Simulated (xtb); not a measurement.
Here is a job for xtb.
```
$ xtb mol.xyz --gfn 2 --chrg 1 --opt vtight --json

# file mol.xyz
4

C      0.19908370    -0.07604252    -0.45196998
O      0.12620603    -0.12893849     0.68464867
O      0.18511368    -0.09971115    -1.62461965
H     -0.44641620     0.32666070     1.38728390
```

**Question.** What total energy at the end of the optimisation does GFN2-xTB (xtb) give?

**Answer.** -10.2616 Eh

**Question.** What is the computed HOMO-LUMO gap (GFN2-xTB)?

**Answer.** 7.96 eV
